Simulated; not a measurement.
Reaction (cleavage of the Ge–Si bond): `C#C[SiH2][GeH3]` + CH₃SH → `C[S][GeH3]` + `C#C[SiH3]`

Calculated with an electronic-structure code (gas phase, PBE0-D4/def2-TZVP geometries, no zero-point term in ΔE). CCSD(T)/CBS adds triple-zeta CCSD(T) − MP2 to the extrapolated MP2 energy (def2 sets, frozen cores). This one scheme is used for every species. DFT in def2-TZVPP. For Ge outer-core shells are correlated without core-valence functions, which leaves a few kJ/mol of doubt a bond. Scalar relativity is left out up to krypton.

`C#C[SiH2][GeH3]`:

Cartesian coordinates in Å:
```
C -1.405 0.218 -2.335
C -0.484 -0.014 -1.591
Si 0.867 -0.345 -0.413
Ge 0.113 0.164 1.786
H -2.215 0.421 -2.998
H 1.256 -1.775 -0.512
H 2.036 0.499 -0.770
H -0.299 1.642 1.878
H -1.099 -0.710 2.147
H 1.231 -0.099 2.809
```

CH₃SH:

Cartesian coordinates in Å:
```
C 0.039 -0.222 -0.437
S 0.595 0.260 1.213
H -0.865 -0.828 -0.393
H 0.841 -0.826 -0.862
H -0.118 0.646 -1.075
H -0.493 0.969 1.553
```

`C[S][GeH3]`:

Cartesian coordinates in Å:
```
C -1.187 -0.867 0.499
S 0.447 -0.476 1.180
Ge 1.199 0.835 -0.436
H -1.793 0.032 0.379
H -1.677 -1.524 1.218
H -1.105 -1.390 -0.454
H 2.607 1.277 -0.022
H 0.270 2.053 -0.597
H 1.238 0.059 -1.765
```

`C#C[SiH3]`:

Cartesian coordinates in Å:
```
C -0.002 1.921 -0.393
C -0.001 0.740 -0.151
Si 0.001 -1.046 0.214
H -0.003 2.966 -0.606
H 1.396 -1.500 0.435
H -0.804 -1.299 1.433
H -0.587 -1.781 -0.933
```

| species | PBE0-D4 energy (Eh) |
| --- | --- |
| `C#C[SiH2][GeH3]` | -2445.80584 |
| CH₃SH | -438.53959 |
| `C[S][GeH3]` | -2516.50058 |
| `C#C[SiH3]` | -367.85277 |

Question: Work out ΔE.

Answer: ΔE = (-2516.50058) + (-367.85277) − (-2445.80584) − (-438.53959) = -0.00792 Eh = -20.8 kJ/mol. CCSD(T)/CBS gives -26.0 kJ/mol.

Question: What do rigid-rotor, harmonic-oscillator terms from PBE0-D4/def2-TZVP frequencies (298.15 K, 1 bar) make of the CCSD(T)/CBS value? (Best estimate.)

Answer: Computed: ΔZPE = +0.6 kJ/mol, ΔH = -26.4 kJ/mol, ΔS = -14 J/(mol·K), ΔG = -22.3 kJ/mol.

Largest T1 diagnostic among the species: 0.013.

From BLYP to BHLYP (50 % exact exchange), in def2-TZVPP and without D4, ΔE moves by −5.4 kJ/mol. In def2-TZVPP, CCSD(T) changes the Hartree–Fock value by +10.2 kJ/mol (the triples alone add −0.2 kJ/mol) and MP2 changes it by +4.7 kJ/mol. Leaving LDA and LC-ωPBE aside and taking each functional with its dispersion term where it has one, the values, not all of them listed here, spread over 9.9 kJ/mol, from BHLYP-D4 to PBE-D4.

Wall-clock times of runs on species here (6 to 10 atoms): PBE-D4/def2-TZVPP single point (4 runs), 0.4 to 3.6 s each on 2 to 4 threads; LC-wPBE/def2-TZVPP single point (2 runs), 0.4 to 2.4 s each on 4 threads; PBE0-D4/def2-TZVPP single point (4 runs), 0.35 to 4.7 s each on 2 to 4 threads; PBE0-D4/def2-TZVP relaxation (4 runs), 2.7 to 28 s each on 2 to 4 threads; CCSD(T)/def2-TZVPP single point (4 runs), 1.4 s to 3.1 min each on 2 to 4 threads; PBE0-D4/def2-TZVP vibrational analysis (4 runs), 7.5 s to 2 min each on 2 to 4 threads. They ran on Arm Neoverse N1 or Intel Xeon 6975P-C (where recorded). Some hosts were shared, so the times are rough. The program was a development build.
